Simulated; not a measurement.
The berkelium ion Bk2+, configuration [Rn] 5f9. All-electron calculation, scalar-relativistic Kohn-Sham, PBEsol, spin-polarised, spherical densities, finite nucleus; open shells are filled with parallel spins first (spin-orbit coupling, left out, can overturn this in heavy ions); Fermi nuclear charge, rms radius 5.82 fm (estimated from 0.836 A^(1/3) + 0.57 fm). Program: a radial shooting solver on a logarithmic mesh with Libxc functionals.

Normalised radial functions P(r) = r R(r), r in bohr:

r         6s down  6p down    5f up
0.002595   0.1265   0.0117   0.0000
0.003489   0.1372   0.0183   0.0000
0.004654   0.1406   0.0281   0.0000
0.006257   0.1318   0.0430   0.0000
0.008412   0.1042   0.0641   0.0001
0.01131    0.0523   0.0919   0.0003
0.01508   -0.0224   0.1237   0.0008
0.02028   -0.1135   0.1543   0.0022
0.02727   -0.1896   0.1677   0.0059
0.03666   -0.2017   0.1406   0.0152
0.04889   -0.1074   0.0553   0.0360
0.06574    0.0905  -0.0855   0.0809
0.08838    0.2706  -0.2110   0.1641
0.1188     0.2334  -0.1987   0.2910
0.1585    -0.0757   0.0079   0.4289
0.2131    -0.3857   0.2719   0.5018
0.2865    -0.2365   0.2675   0.3872
0.3821     0.3090  -0.0971   0.0418
0.5137     0.5719  -0.4534  -0.4532
0.6907     0.0457  -0.2887  -0.8554
0.9286    -0.7577   0.3268  -0.9756
1.239     -1.0469   0.8203  -0.8379
1.665     -0.7625   0.8733  -0.5805
2.239     -0.3363   0.5822  -0.3346
3.01      -0.0876   0.2535  -0.1576
4.015     -0.0130   0.0715  -0.0596
5.397     -0.0008   0.0107  -0.0153

6s down: eigenvalue -66.952 eV, 5 radial nodes at r = 0.0139, 0.0581, 0.150, 0.327, 0.702 bohr, <r> = 1.34 bohr, 90 % of the charge inside 1.90 bohr. 6p down: eigenvalue -36.769 eV, 4 radial nodes at r = 0.0554, 0.157, 0.359, 0.803 bohr, <r> = 1.69 bohr, 90 % of the charge inside 2.44 bohr. 5f up: eigenvalue -18.746 eV, 1 radial node at r = 0.392 bohr, <r> = 1.21 bohr, 90 % of the charge inside 1.95 bohr.

Timing: the run behind this took 0.37 s on one thread (processor not recorded).
